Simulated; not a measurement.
Relaxation of [HfCl2(OH)]+ (intended: SMILES [OH][Hf+]([Cl])[Cl]; torsions set: Cl2-Hf1-O4-H5 = 0 deg). Method: PBE/def2-TZVP with def2 ECPs, restricted as run.

Input:
```yaml
crystal:
  periodic: [false, false, false]
  atoms:
    - { symbol: Hf, position_ang: [0.0482, -0.0991, -0.7471] }
    - { symbol: Cl, position_ang: [-1.8993, -1.0128, -0.1953] }
    - { symbol: Cl, position_ang: [-0.5044, 1.9607, -1.3633] }
    - { symbol: O, position_ang: [1.1828, -0.2485, 0.7012] }
    - { symbol: H, position_ang: [1.1728, -0.6002, 1.6046] }
basis:
  gaussian: { orbitals: def2-TZVP }
hamiltonian:
  xc: pbe
total_charge: 1
magnetization:
  spin_polarized: false
relax:
  f_tol: 0.004
  max_steps: 150
  escape_saddle: false
```

Output:

```
[...]
[...]
integrals: 0.08 GiB planned
1052 factors; their error is unknown
mean field: 0.49 GiB planned
mean field evaluation 1: about -28386.0290 eV, gradient 1.0e2 eV
mean field evaluation 2: about -28202.9600 eV, gradient 2.5e2 eV
mean field evaluation 4: about -28400.3795 eV, gradient 3.3e1 eV
mean field evaluation 8: about -28403.2703 eV, gradient 3.7e-1 eV
mean field evaluation 16: about -28403.2629 eV, gradient 7.7e-4 eV
mean field -28403.26292406 eV, -1043.8006600360 hartree, gradient 3.1e-5 eV, S^2 0.000000; 0 other end points of the search recorded, 0 dependent functions left out
the calculation of the forces begins
reference -28403.26296620 eV, -1043.8006615849 hartree; 27, 27 occupied and 124, 124 virtual orbitals, 1052 factors
relax step   1: F+E_penalty+E_count = -28403.26292406 eV  Δ(F+E_penalty+E_count) = +0.000e0 eV  max|allowed force component| = 1.538e0 eV/Å  Δτ_max = 0.0000 Å  (31 SCF iters, accepted)
these checks for a lower state are left out or cut short: starts, cluster_reference, orbital_swaps, neighbouring_geometries, increment
integrals: 0.08 GiB planned
1052 factors; their error is unknown
mean field: 0.49 GiB planned
mean field -28403.40429653 eV, -1043.8058553787 hartree, gradient 1.2e-5 eV, S^2 0.000000; 0 other end points of the search recorded, 0 dependent functions left out
the calculation of the forces begins
reference -28403.40433901 eV, -1043.8058569395 hartree; 27, 27 occupied and 124, 124 virtual orbitals, 1052 factors
relax step   2: F+E_penalty+E_count = -28403.40429653 eV  Δ(F+E_penalty+E_count) = -1.414e-1 eV  max|allowed force component| = 7.394e-1 eV/Å  Δτ_max = 0.1543 Å  (36 SCF iters, accepted)
these checks for a lower state are left out or cut short: starts, cluster_reference, orbital_swaps, neighbouring_geometries, increment
integrals: 0.08 GiB planned
1052 factors; their error is unknown
mean field: 0.49 GiB planned
mean field evaluation 32: about -28403.4429 eV, gradient 6.0e-3 eV
mean field -28403.43687901 eV, -1043.8070527627 hartree, gradient 1.1e-5 eV, S^2 0.000000; 0 other end points of the search recorded, 0 dependent functions left out
the calculation of the forces begins
reference -28403.43692153 eV, -1043.8070543253 hartree; 27, 27 occupied and 124, 124 virtual orbitals, 1052 factors
relax step   3: F+E_penalty+E_count = -28403.43687901 eV  Δ(F+E_penalty+E_count) = -3.258e-2 eV  max|allowed force component| = 3.477e-1 eV/Å  Δτ_max = 0.0541 Å  (37 SCF iters, accepted)
these checks for a lower state are left out or cut short: starts, cluster_reference, orbital_swaps, neighbouring_geometries, increment
integrals: 0.08 GiB planned
1052 factors; their error is unknown
mean field: 0.49 GiB planned
mean field -28403.46617473 eV, -1043.8081293604 hartree, gradient 1.2e-5 eV, S^2 0.000000; 0 other end points of the search recorded, 0 dependent functions left out
the calculation of the forces begins
reference -28403.46621728 eV, -1043.8081309242 hartree; 27, 27 occupied and 124, 124 virtual orbitals, 1052 factors
relax step   4: F+E_penalty+E_count = -28403.46617473 eV  Δ(F+E_penalty+E_count) = -2.930e-2 eV  max|allowed force component| = 4.574e-1 eV/Å  Δτ_max = 0.1414 Å  (36 SCF iters, accepted)
these checks for a lower state are left out or cut short: starts, cluster_reference, orbital_swaps, neighbouring_geometries, increment
integrals: 0.08 GiB planned
1052 factors; their error is unknown
mean field: 0.49 GiB planned
mean field -28403.43771053 eV, -1043.8070833205 hartree, gradient 7.5e-6 eV, S^2 0.000000; 0 other end points of the search recorded, 0 dependent functions left out
the calculation of the forces begins
reference -28403.43775341 eV, -1043.8070848963 hartree; 27, 27 occupied and 124, 124 virtual orbitals, 1052 factors
relax step   5: F+E_penalty+E_count = -28403.43771053 eV  Δ(F+E_penalty+E_count) = +2.846e-2 eV  max|allowed force component| = 1.948e0 eV/Å  Δτ_max = 0.1385 Å  (36 SCF iters, rejected (line search))
these checks for a lower state are left out or cut short: starts, cluster_reference, orbital_swaps, neighbouring_geometries, increment
integrals: 0.08 GiB planned
1052 factors; their error is unknown
mean field: 0.49 GiB planned
mean field -28403.48623003 eV, -1043.8088663790 hartree, gradient 1.0e-5 eV, S^2 0.000000; 0 other end points of the search recorded, 0 dependent functions left out
the calculation of the forces begins
reference -28403.48627276 eV, -1043.8088679494 hartree; 27, 27 occupied and 124, 124 virtual orbitals, 1052 factors
relax step   6: F+E_penalty+E_count = -28403.48623003 eV  Δ(F+E_penalty+E_count) = -2.006e-2 eV  max|allowed force component| = 7.378e-2 eV/Å  Δτ_max = 0.0693 Å  (38 SCF iters, accepted)
these checks for a lower state are left out or cut short: starts, cluster_reference, orbital_swaps, neighbouring_geometries, increment
integrals: 0.08 GiB planned
1052 factors; their error is unknown
mean field: 0.49 GiB planned
mean field evaluation 64: about -28403.4890 eV, gradient 1.9e-1 eV
mean field -28403.48918721 eV, -1043.8089750536 hartree, gradient 8.5e-6 eV, S^2 0.000000; 0 other end points of the search recorded, 0 dependent functions left out
the calculation of the forces begins
reference -28403.48923003 eV, -1043.8089766272 hartree; 27, 27 occupied and 124, 124 virtual orbitals, 1052 factors
relax step   7: F+E_penalty+E_count = -28403.48918721 eV  Δ(F+E_penalty+E_count) = -2.957e-3 eV  max|allowed force component| = 2.603e-2 eV/Å  Δτ_max = 0.0587 Å  (31 SCF iters, accepted)
these checks for a lower state are left out or cut short: starts, cluster_reference, orbital_swaps, neighbouring_geometries, increment
integrals: 0.08 GiB planned
1052 factors; their error is unknown
mean field: 0.49 GiB planned
mean field -28403.48943318 eV, -1043.8089840926 hartree, gradient 1.1e-5 eV, S^2 0.000000; 0 other end points of the search recorded, 0 dependent functions left out
the calculation of the forces begins
reference -28403.48947601 eV, -1043.8089856667 hartree; 27, 27 occupied and 124, 124 virtual orbitals, 1052 factors
relax step   8: F+E_penalty+E_count = -28403.48943318 eV  Δ(F+E_penalty+E_count) = -2.460e-4 eV  max|allowed force component| = 4.314e-2 eV/Å  Δτ_max = 0.0099 Å  (32 SCF iters, accepted)
these checks for a lower state are left out or cut short: starts, cluster_reference, orbital_swaps, neighbouring_geometries, increment
integrals: 0.08 GiB planned
1052 factors; their error is unknown
mean field: 0.49 GiB planned
mean field -28403.48949161 eV, -1043.8089862400 hartree, gradient 8.8e-6 eV, S^2 0.000000; 0 other end points of the search recorded, 0 dependent functions left out
the calculation of the forces begins
reference -28403.48953444 eV, -1043.8089878141 hartree; 27, 27 occupied and 124, 124 virtual orbitals, 1052 factors
relax step   9: F+E_penalty+E_count = -28403.48949161 eV  Δ(F+E_penalty+E_count) = -5.843e-5 eV  max|allowed force component| = 8.423e-3 eV/Å  Δτ_max = 0.0032 Å  (32 SCF iters, accepted)
these checks for a lower state are left out or cut short: starts, cluster_reference, orbital_swaps, neighbouring_geometries, increment
integrals: 0.08 GiB planned
1052 factors; their error is unknown
mean field: 0.49 GiB planned
mean field -28403.48949331 eV, -1043.8089863025 hartree, gradient 8.8e-6 eV, S^2 0.000000; 0 other end points of the search recorded, 0 dependent functions left out
the calculation of the forces begins
reference -28403.48953615 eV, -1043.8089878766 hartree; 27, 27 occupied and 124, 124 virtual orbitals, 1052 factors
relax step  10: F+E_penalty+E_count = -28403.48949331 eV  Δ(F+E_penalty+E_count) = -1.702e-6 eV  max|allowed force component| = 4.648e-4 eV/Å  Δτ_max = 0.0007 Å  (34 SCF iters, accepted)
integrals: 0.08 GiB planned
1052 factors; their error is unknown
mean field: 0.49 GiB planned
mean field evaluation 96: about -28401.7295 eV, gradient 2.8e1 eV
mean field -28403.48949331 eV, -1043.8089863025 hartree, gradient 4.3e-5 eV, S^2 0.000000; 1 other end points of the search recorded, 0 dependent functions left out
the calculation of the forces begins
reference -28403.48953614 eV, -1043.8089878766 hartree; 27, 27 occupied and 124, 124 virtual orbitals, 1052 factors
Total energy: -28403.48953614 eV, -1043.8089878766 hartree
Atom 0 at    -0.037413    -0.205245    -0.786289 Å, force     0.000260    -0.000289    -0.000095 eV/Å
Atom 1 at    -2.070257    -1.130079    -0.319674 Å, force    -0.000218    -0.000128     0.000094 eV/Å
Atom 2 at    -0.355221     2.011732    -1.221719 Å, force    -0.000006     0.000351    -0.000035 eV/Å
Atom 3 at     1.043401    -0.363993     0.716462 Å, force     0.000130     0.000156     0.000465 eV/Å
Atom 4 at     1.419590    -0.312315     1.611320 Å, force    -0.000166    -0.000089    -0.000429 eV/Å
Dipole moment:     0.664567    -0.401641    -0.135590 e Å
```

Vibrations at the relaxed geometry, end of the output:

```
1052 factors; their error is unknown
mean field: 0.49 GiB planned
mean field evaluation 224: about -28403.4894 eV, gradient 2.4e-3 eV
mean field -28403.48942630 eV, -1043.8089838401 hartree, gradient 2.3e-6 eV, S^2 0.000000; 0 other end points of the search recorded, 0 dependent functions left out
the calculation of the forces begins
reference -28403.48946920 eV, -1043.8089854166 hartree; 27, 27 occupied and 124, 124 virtual orbitals, 1052 factors
Total energy: -28403.48959782 eV, -1043.8089901431 hartree
Atom 0 at    -0.037413    -0.205245    -0.786289 Å, force     0.001585    -0.001183    -0.000835 eV/Å
Atom 1 at    -2.070257    -1.130079    -0.319674 Å, force    -0.000742     0.000436     0.000266 eV/Å
Atom 2 at    -0.355221     2.011731    -1.221719 Å, force    -0.000551     0.000280     0.000453 eV/Å
Atom 3 at     1.043401    -0.363993     0.716462 Å, force    -0.000108     0.000537     0.000521 eV/Å
Atom 4 at     1.419590    -0.312315     1.611320 Å, force    -0.000184    -0.000071    -0.000404 eV/Å
Dipole moment:     0.664567    -0.401641    -0.135590 e Å
Vibrations: 98.86 126.79 159.88 321.78 416.08 419.63 476.49 773.57 3739.41 cm⁻¹, zero-point energy 0.404963 eV
```

Outcome: the intended bonds are there; minimum. Spin–orbit coupling is left out, which matters for heavy atoms. Bonds are judged by distance (1.2 times the sum of covalent radii, 1.32 for bridging hydrogen, 1.5 where pieces are held stiffly; atoms across a flat four-ring of two O, N, S or halogen bridges, and doubly bridged s-block atoms, are not joined).
